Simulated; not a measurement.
Te3.5+, configuration [Kr] 4d10 5s2 5p(up 0.25, down 0.25) (fractional occupations, a model configuration).

Calculated with a radial shooting solver on a logarithmic mesh with Libxc functionals: scalar-relativistic Kohn-Sham, PBE, spin-polarised, spherical densities, point nucleus.

Energy parts (eV):
| part | energy |
|---|---|
| total | -184815.702 |
| kinetic | 193650.573 |
| electron-nucleus | -445290.877 |
| Hartree | 71571.603 |
| exchange-correlation | -4747.001 |

Orbitals (lengths in bohr, moments of r in powers of bohr; r(max) is where P^2 peaks; r(90%) holds 90 % of the orbital's charge):
| orbital | occ. | eigenvalue (eV) | r(90%) | <1/r> | <r> | r(max) |
|---|---|---|---|---|---|---|
| 1s | 2 | -31667.11 | 0.0500 | 55.58 | 0.02781 | 0.01794 |
| 2s | 2 | -4887.802 | 0.185 | 12.72 | 0.1198 | 0.1013 |
| 2p | 6 | -4391.491 | 0.170 | 12.19 | 0.1048 | 0.08123 |
| 3s | 2 | -1002.538 | 0.473 | 4.545 | 0.3221 | 0.2926 |
| 3p | 6 | -841.2149 | 0.481 | 4.323 | 0.3202 | 0.2863 |
| 3d | 10 | -597.3568 | 0.466 | 4.088 | 0.2968 | 0.2379 |
| 4s | 2 | -201.3572 | 1.10 | 1.823 | 0.7641 | 0.7009 |
| 4p | 6 | -151.3345 | 1.20 | 1.665 | 0.8199 | 0.7378 |
| 4d | 10 | -78.3554 | 1.47 | 1.378 | 0.9622 | 0.8097 |
| 5s | 2 | -47.9009 | 2.71 | 0.6880 | 1.894 | 1.713 |
| 5p | 0.5 | -36.4722 | 3.15 | 0.5905 | 2.182 | 1.955 |

The highest occupied level is 5p at -36.472 eV. The density falls to 0.001 e/bohr^3 at r = 3.44 bohr. Summed over all electrons, <r^2> = 29.56 bohr^2, which gives a Langevin (diamagnetic) susceptibility term of -23.4 x 10^-6 cm^3/mol.

The calculation behind this needed 0.3 s of wall time on one thread (processor not recorded).
